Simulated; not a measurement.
Hs+, configuration [Rn] 5f14 6d5 7s2.

Method: Dirac Kohn-Sham, LDA (Slater exchange, Perdew-Wang correlation), spin-unpolarised, spherical densities, point nucleus; open shells are shared between the two j in proportion to 2j + 1; speed of light set to 1370.36 atomic units (10 times the physical value, a model run); computed with a radial shooting solver on a logarithmic mesh with Libxc functionals.

Energy parts (eV):
total: -1022690.96
kinetic: 1024453.90
electron-nucleus: -2426494.74
Hartree: 394435.19
exchange-correlation: -15085.31

Orbitals (lengths in bohr, moments of r in powers of bohr; <r^-3> diverges for s and p1/2):
\begin{tabular}{lrrrr}
orbital & occ. & eigenvalue (eV) & <r^-3> & small-component weight \\ \hline
1s1/2 & 2 & -140315.9 & - & 1.54e-03 \\
2s1/2 & 2 & -25176.35 & - & 3.51e-04 \\
2p1/2 & 2 & -24493.07 & - & 3.53e-04 \\
2p3/2 & 4 & -24439.40 & 46540 & 3.52e-04 \\
3s1/2 & 2 & -6700.915 & - & 1.25e-04 \\
3p1/2 & 2 & -6353.592 & - & 1.25e-04 \\
3p3/2 & 4 & -6341.042 & 10910 & 1.25e-04 \\
3d3/2 & 4 & -5690.722 & 2021 & 1.25e-04 \\
3d5/2 & 6 & -5687.132 & 2014 & 1.25e-04 \\
4s1/2 & 2 & -1851.433 & - & 4.80e-05 \\
4p1/2 & 2 & -1681.901 & - & 4.71e-05 \\
4p3/2 & 4 & -1678.405 & 3045 & 4.70e-05 \\
4d3/2 & 4 & -1359.772 & 529.5 & 4.51e-05 \\
4d5/2 & 6 & -1358.838 & 527.5 & 4.50e-05 \\
4f5/2 & 6 & -910.4462 & 147.6 & 4.19e-05 \\
4f7/2 & 8 & -910.1400 & 147.5 & 4.18e-05 \\
5s1/2 & 2 & -440.2138 & - & 1.73e-05 \\
5p1/2 & 2 & -367.5712 & - & 1.63e-05 \\
5p3/2 & 4 & -366.6132 & 834.8 & 1.62e-05 \\
5d3/2 & 4 & -235.4623 & 128.0 & 1.41e-05 \\
5d5/2 & 6 & -235.2376 & 127.5 & 1.40e-05 \\
6s1/2 & 2 & -74.6307 & - & 4.25e-06 \\
5f5/2 & 6 & -70.9859 & 25.14 & 9.85e-06 \\
5f7/2 & 8 & -70.9349 & 25.11 & 9.84e-06 \\
6p1/2 & 2 & -51.9920 & - & 3.52e-06 \\
6p3/2 & 4 & -51.8230 & 147.3 & 3.51e-06 \\
6d3/2 & 2 & -17.8760 & 13.38 & 1.92e-06 \\
6d5/2 & 3 & -17.8527 & 13.32 & 1.91e-06 \\
7s1/2 & 2 & -11.8281 & - & 6.26e-07 \\
\end{tabular}

The highest occupied level is 7s1/2 at -11.828 eV. The density falls to 0.001 e/bohr^3 at r = 4.65 bohr.

The run behind this took 0.19 s (wall time) on one thread (processor not recorded).
